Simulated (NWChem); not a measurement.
|  | SMILES | formula | geometry optimised at |
|---|---|---|---|
| A | N[Se]Br | NH2SeBr | PBE0/def2-SVP |
| B | N[Te]Br | NH2TeBr | PBE0/def2-SVP |
| C | [NH2][Be][Br] | BeNH2Br | PBE0/def2-SVP |
| D | [NH2][Zn][Br] | ZnNH2Br | PBE0/def2-SVP |

Q: Rank by static isotropic polarisability, lowest first, as NWChem gives it at CAM-B3LYP/def2-SVPD; def2 core potentials past Kr. Flexible species stand in one conformer each, which need not be the lowest.

A: C (45.1 bohr³), D (53.8 bohr³), A (62.7 bohr³), B (74.0 bohr³)
